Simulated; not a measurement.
```yaml
crystal:
  periodic: [false, false, false]
  atoms:
    - {symbol: Li, position_ang: [-2.674691, 0.709523, -0.119668]}
    - {symbol: F, position_ang: [-2.570018, -0.601689, 1.116224]}
    - {symbol: Li, position_ang: [-1.683170, 0.613483, 2.113605]}
    - {symbol: F, position_ang: [-1.883477, 1.953706, 0.921362]}
    - {symbol: Li, position_ang: [-0.428896, 2.719463, 0.307406]}
    - {symbol: F, position_ang: [0.120212, 2.498895, -1.397722]}
    - {symbol: Li, position_ang: [-0.690579, 1.275479, -2.359553]}
    - {symbol: F, position_ang: [-2.192040, 0.453589, -1.787083]}
    - {symbol: Li, position_ang: [-1.324645, -1.079461, -2.180627]}
    - {symbol: F, position_ang: [0.132671, -0.253273, -2.852523]}
    - {symbol: F, position_ang: [-1.195844, -2.393982, -1.025288]}
    - {symbol: Li, position_ang: [-1.714777, -2.068241, 0.672407]}
    - {symbol: F, position_ang: [-0.118598, -2.498756, 1.396955]}
    - {symbol: Li, position_ang: [0.428328, -2.719448, -0.308834]}
    - {symbol: Li, position_ang: [0.691564, -1.275739, 2.359739]}
    - {symbol: F, position_ang: [-0.132878, 0.252342, 2.852297]}
    - {symbol: Li, position_ang: [1.323917, 1.079640, 2.180571]}
    - {symbol: F, position_ang: [1.194810, 2.394548, 1.025798]}
    - {symbol: Li, position_ang: [1.715501, 2.068800, -0.671308]}
    - {symbol: F, position_ang: [2.192664, -0.452871, 1.787560]}
    - {symbol: Li, position_ang: [1.683172, -0.613214, -2.113698]}
    - {symbol: F, position_ang: [1.883475, -1.954048, -0.922126]}
    - {symbol: Li, position_ang: [2.673908, -0.710292, 0.119878]}
    - {symbol: F, position_ang: [2.569411, 0.601549, -1.115365]}
basis:
  gaussian: {orbitals: def2-TZVP, initial_orbitals: start.molden}
total_charge: -1
magnetization: {spin_polarized: true, initial_magnetization: 1}
hamiltonian: {xc: pbe0, dispersion: d4}
scf: {omitted_lower_state_checks: [starts]}
output: {orbitals: {seedname: orbitals}}
```

The file start.molden holds the orbitals of an earlier run on this structure, at another level or in another basis.

```sh
$ dft run in.yaml --threads 4 --pin off --events-out ev --progress --plain --max-ram 6963MiB
```

Q: Does this run fit into the memory that it is given?

A: No. It has 540 basis functions, and the program plans for 10 GiB where 7 GiB are given.

Cost: the PBE0-D4/def2-TZVP single point behind this (24 atoms in its input) lasted 16 s of wall time on 4 threads of Arm Neoverse V2. The host was shared with other jobs. The program was a development build.
